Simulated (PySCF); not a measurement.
C5H9NO, SMILES CN1CCCC1=O.

The structure is a stationary point at B3LYP-D3(BJ)/def2-SVP. Other conformers were not sampled.

Two levels are set side by side: TDA-PBE/def2-SVPD (PySCF) and TDA-M06-2X/def2-SVPD (PySCF). Vertical, same geometry. The lowest singlet is HOMO→LUMO+1 99 % with PBE and HOMO−1→LUMO+3 73 % with the other functional; states are paired by order. Differences are taken from unrounded values.

| quantity | TDA-M06-2X | TDA-PBE | TDA-PBE minus TDA-M06-2X |
|---|---|---|---|
| lowest singlet excitation (eV) | 5.67 | 5.40 | -0.27 |
| lowest triplet excitation (TDA) (eV) | 5.22 | 4.87 | -0.35 |

A lower first singlet is the usual sign of a functional without exact exchange. Differences between two approximate levels are no errors against the true value.

Rough cost on one machine, each run with all the roots and properties that it gave: TDA-M06-2X against TDA-PBE about 10 times.
